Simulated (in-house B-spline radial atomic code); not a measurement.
# Removing one electron from Fm⁹⁰⁺

Closed shell [He] 2s2 2p6. Computed with an all-electron radial atomic-structure program (B-spline basis): Koopmans values of Dirac-Hartree-Fock plus a diagonal self-energy, in second order or with its direct term screened (direct RPA, with the hole-particle interaction, or full time-dependent Hartree-Fock), linearised in energy; no-pair Dirac-Coulomb Hamiltonian, finite nucleus. Shifts add to the Koopmans value (the ΔSCF shift is orbital relaxation alone); the final value takes TDHF screening with Breit and QED.

Command:
```bash
python run_mb.py task.json out
```
Settings (nuclear radius in fm, box in bohr, cutoff in hartree):
```
basis_form          2
Z                   100
core_configuration  [He] 2s2 2p6
rms_radius          5.88517
mass_number         257
speed_of_light      137.036
box_radius          1.695
lmax                7
intervals           54
virtual_cutoff      40000.0
```

Cost of the run: 3.5 s on 1 thread of Arm Neoverse V1, on a shared host.

Energies in eV:

```tsv
subshell	Koopmans	ΔSCF shift	second order	direct RPA	hole-particle	TDHF	Breit + QED	final
2p3/2	30415.49	-3.137	?	?	?	?	?	?
2p1/2	36453.48	-6.303	-4.008	-3.669	-3.839	-3.870	-140.112	36309.50
2s1/2	37236.35	-3.558	-4.441	-4.134	-4.320	-4.345	-139.534	37092.47
```

(1) What does the self-energy do to 2p3/2?

## Answers

(1) It shifts the removal energy by -1.372 eV in second order, -1.233 with direct RPA, -1.310 with the hole-particle term and -1.321 with TDHF screening (quasi-particle weight 1.000); Breit and QED add -69.393 eV. The final value is 30344.78 eV, against 30300 ± 300 eV (NIST, tabulated theory).
